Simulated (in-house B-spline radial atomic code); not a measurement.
Ionisation energies along the 82-electron series, configuration [Xe] 4f14 5d10 6s2 6p2, as differences of self-consistent energies. Dirac energy differences include first-order Breit, QED and recoil terms. NIST's values go from ground level to ground level; the uncertainty of those that are theory runs from under 0.1 % in few-electron ions to several per cent in heavy many-electron ones. Computed with a radial B-spline atomic code at the basis-set limit: Dirac-Hartree-Fock, average of the configuration, finite nuclei.

```
  ion     configuration after  ionisation energy (eV)  IE/(q+1)² (eV)  Breit and QED recoil part (eV)  tabulated value (eV)    tabulated kind  computed minus tabulated (eV)
   Pb  [Xe] 4f14 5d10 6s2 6p1                    6.16          6.1553                      -0.0040474               7.41668          measured                          -1.26
  Bi+  [Xe] 4f14 5d10 6s2 6p1                   14.82           3.706                       -0.012447                16.703          measured                          -1.88
 Po2+  [Xe] 4f14 5d10 6s2 6p1                   25.07          2.7859                       -0.022271                  27.3    semi-empirical                          -2.23
 At3+  [Xe] 4f14 5d10 6s2 6p1                   36.67          2.2919                       -0.033385                 39.65    semi-empirical                          -2.98
 Rn4+  [Xe] 4f14 5d10 6s2 6p1                   49.49          1.9797                       -0.045798                  52.9  tabulated theory                          -3.41
 Fr5+  [Xe] 4f14 5d10 6s2 6p1                   63.46          1.7628                       -0.059532                    67  tabulated theory                          -3.54
 Ra6+  [Xe] 4f14 5d10 6s2 6p1                   78.53          1.6026                       -0.074628                    82  tabulated theory                          -3.47
 Ac7+  [Xe] 4f14 5d10 6s2 6p1                   94.65          1.4788                       -0.091121                  98.9  tabulated theory                          -4.25
 Th8+  [Xe] 4f14 5d10 6s2 6p1                  111.79          1.3802                        -0.10907                   118  tabulated theory                          -6.21
 Pa9+  [Xe] 4f14 5d10 6s2 6p1                  129.94          1.2994                        -0.12848                   137  tabulated theory                          -7.06
 U10+  [Xe] 4f14 5d10 6s2 6p1                  149.08          1.2321                        -0.14945                   158  tabulated theory                          -8.92
Np11+  [Xe] 4f14 5d10 6s2 6p1                  169.20           1.175                        -0.17199                   179  tabulated theory                          -9.80
Pu12+  [Xe] 4f14 5d10 6s2 6p1                  190.27          1.1259                        -0.19618                   200  tabulated theory                          -9.73
Am13+  [Xe] 4f14 5d10 6s2 6p1                  212.30          1.0832                        -0.22205                   225  tabulated theory                         -12.70
```

Where a p, d or f electron is removed, the computed value is a mean over both j, so part of the spin-orbit splitting enters the gap to the tabulated one, beside averaging over terms, missing correlation and the tabulated value's own uncertainty.

Time and hardware: 28 timed runs behind this took 1.3 to 2.6 s of wall time each (median 1.7 s), on one thread (processor not recorded).
